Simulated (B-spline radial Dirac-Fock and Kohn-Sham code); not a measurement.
**Binding energies of Cl⁷⁺**

System: Cl⁷⁺ in the configuration [He] 2s2 2p6, inside a Watson sphere of charge -7 and radius 3 Å (a model of the Madelung potential; inside it an electron's potential energy is raised by 33.6 eV); nuclear rms radius 3.3654 fm (A = 35).

These are calculated numbers from a B-spline atomic structure program; the model is multi-electron Dirac-Fock with separately optimised hole states, Breit and Lamb-shift corrections added in first order. Electron correlation is not included. Energies are counted from the vacuum level.

All terms are in eV, carry their sign (relaxation lowers the binding energy) and add up to the binding energy; ⟨r⟩ is the mean radius of the orbital in the initial state.

| subshell | −ε (Koopmans) | relaxation | Breit | self-energy | vacuum polarisation | binding energy | ⟨r⟩ (bohr) |
| --- | --- | --- | --- | --- | --- | --- | --- |
| K | 2969.7 | -20.73 | -1.94 | -0.89 | 0.06 | 2946.2 | 0.091 |
| L1 | 386.6 | -2.31 | -0.11 | -0.08 | 0.00 | 384.1 | 0.436 |
| L2 | 318.1 | -3.11 | -0.18 | 0.01 | 0.00 | 314.8 | 0.398 |
| L3 | 316.3 | -3.07 | -0.11 | 0.01 | 0.00 | 313.1 | 0.400 |

For the deepest level, K (1s), the Breit terms make up -0.066 % of the binding energy, QED -0.028 % and orbital relaxation -0.704 %.

Spin-orbit splittings: 2p 1.68 eV.
